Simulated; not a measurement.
Species: the americium ion Am+. Configuration: [Rn] 5f6.5 7s1.5 (fractional occupations, a model configuration). Method: scalar-relativistic Kohn-Sham, BLYP, spin-unpolarised, spherical densities, finite nucleus; Fermi nuclear charge, rms radius 5.9048 fm; computed with a radial shooting solver on a logarithmic mesh with Libxc functionals.

Unscreened Slater integrals over Kohn-Sham orbitals (cm^-1).

| integral | value |
|---|---|
| F0(7s,7s) | 54613 |
| F0(7s,5f) | 68620 |
| G3(7s,5f) | 4589.9 |
| F0(7s,6p) | 66702 |
| G1(7s,6p) | 6904.2 |
| F0(7s,6s) | 68315 |
| G0(7s,6s) | 2718.9 |
| F0(5f,5f) | 154650 |
| F2(5f,5f) | 75363 |
| F4(5f,5f) | 48707 |
| F6(5f,5f) | 35580 |
| F0(5f,6p) | 127380 |
| F2(5f,6p) | 57249 |
| G2(5f,6p) | 39834 |
| G4(5f,6p) | 28934 |
| F0(5f,6s) | 146880 |
| G3(5f,6s) | 47372 |
| F0(6p,6p) | 114720 |
| F2(6p,6p) | 62551 |
| F0(6p,6s) | 125970 |
| G1(6p,6s) | 77607 |
| F0(6s,6s) | 143000 |

Derived for the open shells (J is the average intra-shell exchange parameter used in DFT+U). 5f: F4/F2 = 0.646, F6/F2 = 0.472, J = (286 F2 + 195 F4 + 250 F6)/6435 = 6208 cm^-1.

Cost: the calculation behind this took 0.14 s of wall time on one thread (processor not recorded).
